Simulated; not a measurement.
The numbers below are computed, except where a source is named.
Hf IV, 69 electrons, occupied as [Kr] 4d10 4f14 5p6 5d1 6d2 (not the ground configuration).

Level of theory: scalar-relativistic Kohn-Sham, SOGGA, spin-polarised, spherical densities, point nucleus; open shells are filled with parallel spins first (spin-orbit coupling, left out, can overturn this in heavy ions) (a radial shooting solver on a logarithmic mesh with Libxc functionals).

Energy parts (hartree):
part                       energy
total                 -15064.9251
kinetic                16507.4145
electron-nucleus      -37051.9778
Hartree                 5780.3915
exchange-correlation    -300.7534

Orbitals (lengths in bohr, moments of r in powers of bohr):
orbital  occ.  eigenvalue (hartree)   <1/r>      <r>
1s up       1             -2400.279   83.82  0.01899
1s down     1             -2400.279   83.82  0.01899
2s up       1             -412.0237   19.57  0.08039
2s down     1             -412.0206   19.57  0.08039
2p up       3             -362.0350   17.85  0.07173
2p down     3             -362.0324   17.85  0.07173
3s up       1             -95.26213   7.238   0.2087
3s down     1             -95.26123   7.238   0.2087
3p up       3             -80.33047   6.711   0.2086
3p down     3             -80.32944   6.711   0.2086
3d up       5             -62.65797   6.350   0.1890
3d down     5             -62.65594   6.350   0.1890
4s up       1             -20.63917   3.066   0.4685
4s down     1             -20.63653   3.066   0.4685
4p up       3             -15.74294   2.791   0.4979
4p down     3             -15.74038   2.791   0.4979
4d up       5              -9.41501   2.475   0.5352
4d down     5              -9.41173   2.475   0.5351
4f up       7              -2.42407   1.945   0.6562
4f down     7              -2.41596   1.950   0.6532
5p up       3              -2.97067   1.033    1.266
5p down     3              -2.93282   1.037    1.262
5d up       1              -1.50760  0.7635    1.677
5d down     0              -1.46353  0.7645    1.676
6d up       2              -0.61407  0.3223    3.979

The highest occupied level is 6d up at -16.710 eV. The configuration is held as typed, so some empty levels lie below it. Summed over all electrons, <r^2> = 63.15 bohr^2, which gives a Langevin (diamagnetic) susceptibility term of -50 x 10^-6 cm^3/mol.

Run time: the run behind this took 0.33 s (wall time) on one thread (processor not recorded).
